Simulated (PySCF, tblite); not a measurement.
Isomers of [C8H16OP]+ (charge +1). Level: GFN2-xTB in tblite, geometry and Hessian alike; calculated harmonic values, unscaled, isolated species. Against measured fundamentals such values can be off by several per cent, at times by over 20. Modes of hydrogen on phosphorus can be 10 to 20 % off. One conformer each.

Electronic energies: PBE0-D3(BJ)/def2-SVP at its own geometries (PySCF, gas phase).

```json
{"SMILES": "C=C(C)[P+]1(C)CCOCC1", "electronic energy, lowest = 0 (kcal/mol)": "24.7"}
{"SMILES": "CC[P+]1(C)CCC(=O)CC1", "electronic energy, lowest = 0 (kcal/mol)": "0.0"}
{"SMILES": "CCC[PH+]1CCC(=O)CC1", "electronic energy, lowest = 0 (kcal/mol)": "12.1"}
```

**Question.** How do GFN2-xTB zero-point energies change the relative energies?

**Answer.** 
```tsv
SMILES	ZPE (kcal/mol)	of it from modes above 1550 cm⁻¹	electronic (kcal/mol)	with ZPE, lowest = 0 (kcal/mol)	lowest mode (cm⁻¹)	rings
CC[P+]1(C)CCC(=O)CC1	139.0	70.9	0.0	0.0	39	1
CCC[PH+]1CCC(=O)CC1	139.0	69.9	12.1	12.0	38	1
C=C(C)[P+]1(C)CCOCC1	138.5	71.1	24.7	24.2	43	1
```

The zero-point energies span 0.5 kcal/mol, from `C=C(C)[P+]1(C)CCOCC1` to `CC[P+]1(C)CCC(=O)CC1`. The order is unchanged.

**Question.** And how do the electronic energies of GFN2-xTB itself compare?

**Answer.** `CC[P+]1(C)CCC(=O)CC1` 0.0; `CCC[PH+]1CCC(=O)CC1` 7.6; `C=C(C)[P+]1(C)CCOCC1` 13.9 kcal/mol, lowest = 0. Against the energies above, taken from the same isomer `CC[P+]1(C)CCC(=O)CC1`, the largest difference is 10.8 kcal/mol. The two levels were optimised apart and needn't hold the same conformer.

**Question.** What do entropy and thermal enthalpy add at 298.15 K and 1 bar (rigid rotor, harmonic oscillator, one conformer each)?

**Answer.** 
```
              SMILES  point group  symmetry number  S (cal/(mol K))  H − H(0) (kcal/mol)  ZPE + H − H(0) − TS (kcal/mol)
CC[P+]1(C)CCC(=O)CC1           C1                1            108.6                 8.36                           115.0
 CCC[PH+]1CCC(=O)CC1           C1                1            110.1                 8.21                           114.3
C=C(C)[P+]1(C)CCOCC1           C1                1            109.3                 8.48                           114.4
```

Wall-clock times with 26 atoms in the input: PBE0-D3(BJ)/def2-SVP geometry optimisation in PySCF (3 runs), 4.7 to 8.3 min each. They ran on one thread of Arm Neoverse V1 or Arm Neoverse V2. The hosts were shared with other jobs.
